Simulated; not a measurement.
Isolated molecules relaxed with PBE0-D4/def2-TZVP; ΔE leaves out vibrations. CCSD(T)/CBS adds triple-zeta CCSD(T) − MP2 to the extrapolated MP2 energy (def2 sets, frozen cores). DFT in def2-TZVPP. For Ga outer-core shells are correlated without core-valence functions, which leaves a few kJ/mol of doubt a bond. Scalar relativity is left out up to krypton.

Consider the formal exchange of groups at a Ga–N bond: `C=[N][GaH2]` + `C=CC#N` → `C=[CH][GaH2]` + `C=NC#N`.

| level | ΔE (kJ/mol) |
| --- | --- |
| CAM-B3LYP | 75.2 |
| CCSD(T)/def2-TZVPP | 72.1 |

Q: What does CCSD(T)/CBS give? (An estimate is asked.)

A: The calculation gave: +73.6 kJ/mol. The listed levels differ from it by 1.6, -1.5 kJ/mol.

Largest T1 diagnostic among the species: 0.017.

At CCSD(T), def2-SVP lies +6.3 kJ/mol from the extrapolated value and def2-TZVPP −1.5 kJ/mol. Leaving LDA and LC-ωPBE aside and taking each functional with its dispersion term where it has one, the values, not all of them listed here, spread over 9.7 kJ/mol, from revPBE-D4 to B2PLYP. LDA lies +3.9 kJ/mol from PBE without D4.

CCSD(T)/CBS has its own doubt, a few kJ/mol and more with outer-core shells, so smaller differences from it don't rank the levels.

Wall-clock times of runs on species here (6 to 8 atoms): revPBE-D4/def2-TZVPP single point (4 runs), 0.7 to 1.1 s each; PBE0-D4/def2-TZVP vibrational analysis (4 runs), 30 to 51 s each. They ran on 2 to 4 threads of various Arm Neoverse and Intel Xeon processors. The hosts were shared with other jobs. The program was a development build.
